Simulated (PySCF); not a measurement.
Isomers of C5H14GaN, mass 157.038 u with the commonest isotopes. Method: PBE0-D3(BJ)/def2-SVP geometry optimisation, gas phase in PySCF. One conformer each, none proved a minimum here; rigid rotors.

Question: Order these by radius of gyration √(Σ m r²/M), smallest first.
A. `[CH3:1][N+:2]([CH3:3])([GaH3-:4])[CH:5]1[CH2:6][CH2:7]1` with C1–N2–C5–C6 83°
B. `[CH3:1][N+:2]1([CH3:3])[CH2:4][CH2:5][CH2:6][GaH2-:7]1` with C1–N2–C4–C5 75°, N2–C4–C5–C6 55°, C4–C5–C6–Ga7 -35°, C5–C6–Ga7–N2 10°
C. `[CH3:1][CH2:2]/[CH:3]=[C:4](\[CH3:5])[GaH2-:6][NH3+:7]` with C1–C2–C3–C4 -174°, C3–C4–Ga6–N7 100°

Answer: B (1.720 Å), A (1.825 Å), C (2.231 Å).

Question: Order these by out-of-plane moment Σ m c² = (Ia + Ib − Ic)/2, smallest first.
A. `[CH3:1][N+:2]1([CH3:3])[CH2:4][CH2:5][CH2:6][GaH2-:7]1` with C1–N2–C4–C5 75°, N2–C4–C5–C6 55°, C4–C5–C6–Ga7 -35°, C5–C6–Ga7–N2 10°
B. `[CH3:1][N+:2]([CH3:3])([GaH3-:4])[CH:5]1[CH2:6][CH2:7]1` with C1–N2–C5–C6 83°
C. `[CH3:1][CH2:2]/[CH:3]=[C:4](\[CH3:5])[GaH2-:6][NH3+:7]` with C1–C2–C3–C4 -174°, C3–C4–Ga6–N7 100°

Answer: A (58.35 u·Å²), C (67.93 u·Å²), B (73.55 u·Å²).

Question: Order these by rotational constant C, smallest first.
A. `[CH3:1][N+:2]([CH3:3])([GaH3-:4])[CH:5]1[CH2:6][CH2:7]1` with C1–N2–C5–C6 83°
B. `[CH3:1][CH2:2]/[CH:3]=[C:4](\[CH3:5])[GaH2-:6][NH3+:7]` with C1–C2–C3–C4 -174°, C3–C4–Ga6–N7 100°
C. `[CH3:1][N+:2]1([CH3:3])[CH2:4][CH2:5][CH2:6][GaH2-:7]1` with C1–N2–C4–C5 75°, N2–C4–C5–C6 55°, C4–C5–C6–Ga7 -35°, C5–C6–Ga7–N2 10°

Answer: B (708.4 MHz), A (1124 MHz), C (1244 MHz).

```csv
SMILES,point group,Ia (u·Å²),Ib (u·Å²),Ic (u·Å²),κ,μa (D),μb (D),μc (D)
C[N+](C)([GaH3-])C1CC1,near Cs,227.06,369.52,449.48,-0.56,3.96,2.36,0.02
C[N+]1(C)CC[CH2][GaH2-]1,C1,225.39,297.58,406.27,-0.09,3.93,1.28,0.03
CC/C=[C](\C)[GaH2-][NH3+],C1,170.65,678.65,713.44,-0.97,1.28,0.77,4.75
```

Cost: 3 timed runs behind this (PBE0-D3(BJ)/def2-SVP geometry optimisation; inputs of 21 atoms) needed 4.6 to 6.9 min of wall time each, on one thread of AMD EPYC or Arm Neoverse N1 (where recorded). Some hosts were shared, so the times are rough.
